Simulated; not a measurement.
Values are calculated unless marked as measured or tabulated.
At4+, configuration [Hg] 6p1. Level of theory: scalar-relativistic Kohn-Sham, PBEsol, spin-polarised, spherical densities, point nucleus; open shells are filled with parallel spins first (spin-orbit coupling, left out, can overturn this in heavy ions) (a radial shooting solver on a logarithmic mesh with Libxc functionals).

Normalised radial functions P(r) = r R(r), r in bohr:

```
   r/bohr * 5p up, o 6s down (the largest magnitude, 1.12, reaches the edge; | marks zero, & curves that meet)
 0.000689                             *o
 0.001096                             *o
 0.001729                             * o
  0.00275                             * o
 0.004338                             |*o
 0.006899                             | *o
  0.01089                             | o*
  0.01731                             o     *
  0.02731                          o  |       *
  0.04344                         o   |      *
  0.06854                            &|
    0.109                  *          |    o
    0.172                        *    | o
   0.2735                     o       |               *
    0.435                             | o *
   0.6864  *                          |          o
    1.092      *             o        |
    1.722       o               *     |
    2.739                   o         *
    4.322                            o*
    6.873                             &
```

5p up: eigenvalue -158.94 eV, 3 radial nodes at r = 0.0662, 0.190, 0.459 bohr, <r> = 0.894 bohr, 90 % of the charge inside 1.28 bohr. 6s down: eigenvalue -57.488 eV, 5 radial nodes at r = 0.0176, 0.0714, 0.184, 0.410, 0.925 bohr, <r> = 1.80 bohr, 90 % of the charge inside 2.56 bohr.

Timing: the run behind this took 0.48 s (wall time) on one thread (processor not recorded).
